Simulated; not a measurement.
Reactions of `C[CH2][Al]([F])[SiH3]`.

Isolated molecules relaxed with PBE0-D4/def2-TZVP; ΔE leaves out vibrations. CCSD(T)/CBS is the MP2 limit (def2-TZVPP, def2-QZVPP) plus CCSD(T) − MP2 in def2-TZVPP, frozen cores. This one scheme is used for every species, atoms too. Functionals use def2-TZVPP. No spin–orbit coupling; open shells (•) take unrestricted orbitals. Spin–orbit coupling would lower the free atoms: a little for Al, C, F, Si. Bonds to Br, Ge, Mg are less sure, by a few kJ/mol each and by 10 to 20 or more in all where they break to atoms, as the def2 sets lack core-valence functions. Scalar relativity is left out up to krypton. One conformer a species, not always the lowest. Close contacts that the SMILES don't draw, and that count in the energies: F···Al 2.07 Å in `C[CH]([AlH2])[SiH2]F`.

```json
{"reaction": "`C[CH2][Al]([F])[SiH3]` → `C[CH]([AlH2])[SiH2]F`", "B2PLYP (kJ/mol)": "48", "CCSD(T)/CBS(def2) (kJ/mol)": "43"}
{"reaction": "`C[CH2][Al]([F])[SiH3]` → `[CH3][AlH][CH2][SiH2]F`", "B2PLYP (kJ/mol)": "-10", "CCSD(T)/CBS(def2) (kJ/mol)": "-11"}
{"reaction": "`C[CH2][Al]([F])[SiH3]` + `[Cl][Mg][Br]` → `[F][Al]([SiH3])[Cl]` + `C[CH2][Mg][Br]`", "B2PLYP (kJ/mol)": "44", "CCSD(T)/CBS(def2) (kJ/mol)": "43"}
{"reaction": "`C[CH2][Al]([F])[SiH3]` → Al• + 2 C• + F• + 8 H• + Si•", "B2PLYP (kJ/mol)": "4527", "CCSD(T)/CBS(def2) (kJ/mol)": "4588"}
{"reaction": "`C[CH2][Al]([F])[SiH3]` + H₂O → `C[CH2][Al]([OH])[F]` + SiH₄", "B2PLYP (kJ/mol)": "-148", "CCSD(T)/CBS(def2) (kJ/mol)": "-137"}
{"reaction": "`C[CH2][Al]([F])[SiH3]` + NH₃ → `C[CH2][Al]([NH2])[F]` + SiH₄", "B2PLYP (kJ/mol)": "-97", "CCSD(T)/CBS(def2) (kJ/mol)": "-91"}
{"reaction": "`C[CH2][Al]([F])[SiH3]` + `N[CH2][GeH2][NH2]` → `N[CH2][GeH2][SiH3]` + `C[CH2][Al]([NH2])[F]`", "B2PLYP (kJ/mol)": "-111", "CCSD(T)/CBS(def2) (kJ/mol)": "-110"}
{"reaction": "`C[CH2][Al]([F])[SiH3]` → `CC[SiH](F)[AlH2]`", "B2PLYP (kJ/mol)": "77", "CCSD(T)/CBS(def2) (kJ/mol)": "76"}
{"reaction": "`C[CH2][Al]([F])[SiH3]` + `FCN[SiH2]F` → `C[CH2][Al]([F])[F]` + `F[SiH2]NC[SiH3]`", "B2PLYP (kJ/mol)": "-213", "CCSD(T)/CBS(def2) (kJ/mol)": "-219"}
{"reaction": "`C[CH2][Al]([F])[SiH3]` + H₂S → `[F][Al]([SiH3])[SH]` + `CC`", "B2PLYP (kJ/mol)": "-133", "CCSD(T)/CBS(def2) (kJ/mol)": "-131"}
```

Largest T1 diagnostic: 0.018, for Al•.

Wall-clock times of runs on species here (3 to 13 atoms): PBE0-D4/def2-TZVPP single point (20 runs), 0.2 to 4.5 s each on 2 to 4 threads; CCSD(T)/def2-QZVPP single point (5 runs), 1.4 s to 4.8 min each on 2 threads; MP2/def2-QZVPP single point (15 runs), 6.5 to 34 s each on 2 to 4 threads; PBE0-D4/def2-TZVP relaxation (20 runs), 0.6 to 87 s each on 2 to 4 threads; PBE0-D4/def2-TZVP vibrational analysis (13 runs), 0.8 s to 2.7 min each on 2 to 4 threads; CCSD(T)/def2-TZVPP single point (20 runs), 0.3 s to 4.6 min each on 2 to 4 threads. They ran on various AMD EPYC, Arm Neoverse and Intel Xeon processors (where recorded). Some hosts were shared, so the times are rough. The program was a development build.
